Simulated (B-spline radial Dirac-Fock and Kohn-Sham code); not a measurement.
## Photoelectron lines of Te²⁺ at 3330 eV

System: Te²⁺, configuration 1s2 2s2 2p6 3s2 3p6 3d10 4s2 4p6 4d10 5s2 5p2.

The run's input, task.json:

```json
{"items": [{
  "Z": 52,
  "q": 2,
  "cfg": [[1, 0, 2], [2, 0, 2], [2, 1, 6], [3, 0, 2], [3, 1, 6], [3, 2, 10], [4, 0, 2], [4, 1, 6], [4, 2, 10], [5, 0, 2], [5, 1, 2]],
  "A": 130,
  "rrms": 4.7423,
  "do": ["binding", "quiet", "photo"],
  "hv": [33.2, 86.9, 95.8, 104.0, 142.0, 167.0, 213.0, 237.0, 844.0, 861.0, 1100.0, 1250.0, 1420.0, 1530.0, 2480.0, 3330.0, 9620.0, 12700.0, 18400.0, 21400.0, 21500.0, 34800.0, 53000.0, 102000.0]
}]}
```

Command: `python xray_run.py task.json out`

Level of theory: independent-particle photoionisation in a Dirac-Hartree-Slater potential with a Latter tail, all multipoles, thresholds from Dirac-Fock ΔSCF; an atomic code on a B-spline grid. The asymmetry parameter β is from the dipole term alone. Kinetic energies are from the vacuum level. Open shells are spread statistically over j, without multiplet splitting.

The last column is dσ/dΩ = σ/(4π) · [1 + β P₂(cos θ)] at θ = 0° from the polarisation vector of linearly polarised light.

```csv
subshell,electrons,binding (eV),kinetic (eV),σ (kb),β,dσ/dΩ (kb/sr)
3s,2,1040.3,2289.7,13.0,1.99,3.09
3p1/2,2,903.5,2426.5,15.6,1.59,3.21
3p3/2,4,851.8,2478.2,29.3,1.64,6.16
3d3/2,4,613.0,2717.0,14.8,1.18,2.57
3d5/2,6,602.7,2727.3,20.9,1.14,3.56
4s,2,208.1,3121.9,2.88,1.99,0.686
4p1/2,2,159.2,3170.8,2.92,1.61,0.606
4p3/2,4,149.5,3180.5,5.42,1.66,1.15
4d3/2,4,70.10,3259.9,2.07,1.17,0.357
4d5/2,6,68.65,3261.3,2.91,1.12,0.491
5s,2,36.57,3293.4,0.432,1.99,0.103
5p1/2,0.67,26.96,3303.0,0.114,1.61,0.0236
5p3/2,1.33,25.92,3304.1,0.207,1.66,0.0439
```

Branching ratios of the spin-orbit partners (statistical value in brackets): 3p 1.88 (2.00), 3d 1.42 (1.50), 4p 1.86 (2.00), 4d 1.41 (1.50), 5p 1.82 (2.00).

Run: 3.0 s of CPU time on 1 thread of Intel(R) Xeon(R) 6975P-C (shared host), peak memory 0.44 GiB.

Values without a named source are computed, but for edge energies of neutral atoms, which are taken from tables.
